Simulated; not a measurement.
The gradient vanishes at this geometry of boric acid (point group Cs).

```xyz
7

O      1.4450     0.6214     0.0000
B      0.1458     0.1780     0.0000
O     -0.8281     1.1551     0.0000
O     -0.0805    -1.1927     0.0000
H      2.0660    -0.1241     0.0000
H     -1.7354     0.8179     0.0000
H     -1.0128    -1.4555     0.0000
```
Charge 0, spin multiplicity 1.

Problem. Minimum or saddle, according to PBE-D3(BJ)/def2-TZVP, restricted?

Solution. Minimum. Modes (cm⁻¹): 274, 428, 442, 459, 511, 645, 851, 918, 990, 1007, 1380, 1443 (the lowest ones). The finite-difference Hessian keeps the D3 coordination weights fixed. Another start of this set ends 4.35 kcal/mol lower at this level (same bonds; that end against this one: another conformation or arrangement; C3h).
